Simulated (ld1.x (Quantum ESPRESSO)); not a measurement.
**Which setting gave this result? (berkelium (Bk), TM semilocal)**

Base potential:

- Element: Bk (Z = 97)
- Generator: ld1.x (Quantum ESPRESSO) 7.5
- Type: norm-conserving Troullier–Martins (semilocal form)
- Functional: BP86
- Relativity: scalar-relativistic
- Frozen core: [Xe] 4f14 5d10 5f8
- Valence charge: 11
- Reference configuration: 6s2 6p6 6d1 7s2 7p0
- Partial waves: 6s (bound): rc 1.55 bohr; 6d (bound): rc 2.20 bohr; 6p (bound): rc 2.70 bohr
- Local potential: the p channel
- Core correction: none

Occupied shells without a wave of their own: 7s. They enter only through the test configuration that unscreens the potential.

Cutoffs, loose and tight: the cutoffs (Ry, on a coarse ladder) from which the occupation-weighted sum of valence levels, in a spherical-Bessel basis at the reference potential, stays within 10 and 1 mRy of its value at 400 Ry. They do not see the model core or the augmentation charge, which bear on the density cutoff. Test errors are all-electron minus pseudo excitation energies from the reference, over the configurations 6s2 6p6 6d1 7s1 7p0; 6s2 6p6 6d1 7s0 7p0; 6s2 6p6 6d0 7s0 7p0; 6s2 6p6 6d0 7s2 7p1; 6s2 6p6 6d0 7s2 7p0; 6s2 6p6 6d1 7s0 7p2; 6s2 6p5 6d1 7s2 7p0; variants that change the core or the reference have their own tests. The largest error is taken over the tests solved by every variant that gives reliable tests at all, those not shown here included: 6s2 6p5 6d1 7s2 7p0; 6s2 6p6 6d0 7s0 7p0; 6s2 6p6 6d0 7s2 7p0; 6s2 6p6 6d1 7s0 7p0; 6s2 6p6 6d1 7s1 7p0.

Only the scale of all radii (base = 1) is moved:

```csv
scale of all radii (base = 1),"cutoff, loose","cutoff, tight",bound ghosts,largest test error (meV)
0.75,110 Ry,200 Ry,none,-640
0.98,60 Ry,110 Ry,none,-601 over the solved tests; 2 of 7 tests not solved or not reliable
1.07,55 Ry,100 Ry,none,-1083
1.21,45 Ry,70 Ry,none,-3082
1.29,40 Ry,50 Ry,none,-5485
1.4,30 Ry,45 Ry,none,-7311
```

Task: One more run gave cutoff, loose: 50 Ry; cutoff, tight: 90 Ry; bound ghosts: none; largest test error (meV): -2041. Which value of the scale of all radii (base = 1) was used?

Result: 1.15. The loose cutoff moves one way along this sweep, from 110 Ry at 0.75 to 30 Ry at 1.4, which places the run between 1.07 and 1.21.

Cost: 7 timed runs behind this took 4 to 5.3 s of wall time each (median 4.2 s), on one thread (processor not recorded).
